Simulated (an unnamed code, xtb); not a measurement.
One start, two levels: [H11Si5]+ (intended: bonds 11 H–Si, 4 Si–Si), all coordinates scaled by 0.88.

```xyz
16

Si     0.6191     0.4282     1.8845
Si     0.0097     0.0067    -0.0321
Si    -2.0990    -0.0760     0.1249
Si     0.8424    -1.8835    -0.5106
Si     0.7449     1.6147    -1.1971
H      0.3834     1.4683     2.6187
H      1.3390    -0.2552     2.7143
H     -2.5559     1.0474     0.5477
H     -2.5679    -0.3529    -1.0375
H     -2.3897    -1.0043     0.9673
H      0.6252    -2.0986    -1.7572
H      2.1024    -1.8820    -0.2631
H      0.2630    -2.7816     0.2045
H      1.1861     2.5349    -0.4125
H      1.7042     1.1664    -1.9236
H     -0.2068     2.0673    -1.9283
```
Charge +1, spin multiplicity 1.

With GFN2-xTB in xtb 6.7.1 the first stationary point (minimum) lies 777.7 kJ/mol below the start; the intended bonds are there; point group C1.

**Question.** What does PBE0/def2-TZVP, restricted (unnamed code) give from the same start?

**Answer.** A different structure: the first stationary point (minimum) lies 760.9 kJ/mol below the start; it rearranges (lost Si2–Si3; formed Si1–Si3, Si2–H9); point group Cs.
Bonds (Å): Si1–Si2 2.337, Si1–Si3 2.310, Si1–H6 1.476, Si1–H7 1.476, Si2–Si4 2.362, Si2–Si5 2.362, Si2–H9 1.687, Si3–H8 1.478, Si3–H9 1.670, Si3–H10 1.478, Si4–H11 1.480, Si4–H12 1.481, Si4–H13 1.482, Si5–H14 1.482 (the first ones only); angles (°): Si2–Si1–Si3 70.2, Si2–Si1–H6 115.6, Si2–Si1–H7 115.6, Si3–Si1–H6 114.3, Si3–Si1–H7 114.3, H6–Si1–H7 117.9, Si1–Si2–Si4 116.4, Si1–Si2–Si5 116.4, Si1–Si2–H9 91.5, Si4–Si2–Si5 124.8, Si4–Si2–H9 96.7, Si5–Si2–H9 96.7, Si1–Si3–H8 120.8, Si1–Si3–H9 92.9 (the first ones only). PBE0: Another start of this set ends 1.79 kJ/mol lower at this level (bonds 12 H–Si, 5 Si–Si; Cs). Bonds are judged by distance (1.2 times the sum of covalent radii, 1.32 for bridging hydrogen, 1.5 where pieces are held stiffly; atoms across a flat four-ring of two O, N, S or halogen bridges, and doubly bridged s-block atoms, are not joined).
